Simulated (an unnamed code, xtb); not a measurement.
GFN2-xTB against PBE0-D3(BJ) for C5H5 (charge -1) (SMILES [CH-]1C=CC=C1), multiplicity 1. Each level is taken at its own relaxed geometries (xtb for GFN2-xTB; the unnamed code for the rest; where no basis is named, def2-TZVPD; DFT functionals carry a dispersion term only where D3 is named).

The structure compared is the lowest at PBE0-D3(BJ) among those that both levels reach and that pass the checks made (modes over 15 cm⁻¹, clear bonding, no singlet with degenerate open orbitals and, where defined, T1 under 0.022 for singlets or 0.03 for open shells and <S²> within 0.1 of the pure value). Its geometry at PBE0-D3(BJ):

```xyz
10

C      1.1977     0.0000     0.0000
C      0.3701     1.1391     0.0000
C     -0.9690     0.7040     0.0000
C     -0.9690    -0.7040     0.0000
C      0.3701    -1.1391     0.0000
H      2.2833     0.0000     0.0000
H      0.7056     2.1716     0.0000
H     -1.8472     1.3421     0.0000
H     -1.8472    -1.3421     0.0000
H      0.7056    -2.1716     0.0000
```
Charge -1, spin multiplicity 1.

| quantity | GFN2-xTB | PBE0-D3(BJ) | GFN2-xTB − PBE0-D3(BJ) |
|---|---|---|---|
| mean C–C bond (Å) | 1.394 | 1.408 | -0.014 |
| mean C–H bond (Å) | 1.087 | 1.086 | +0.002 |
| highest mode (cm⁻¹) | 2997 | 3200 | -202 |
| harmonic zero-point energy (kcal/mol) | 48.65 | 49.55 | -0.90 |

The ab initio and DFT runs are restricted. Only some starts were tried; other isomers or loose complexes may lie lower. Modes are matched by rank, not by symmetry. 

PBE0-D3(BJ) is itself an approximate functional, so these are differences between two approximations. Differences are taken before rounding.
Bonds are judged by distance (1.2 times the sum of covalent radii, 1.32 for bridging hydrogen, 1.5 where pieces are held stiffly; atoms across a flat four-ring of two O, N, S or halogen bridges, and doubly bridged s-block atoms, are not joined).
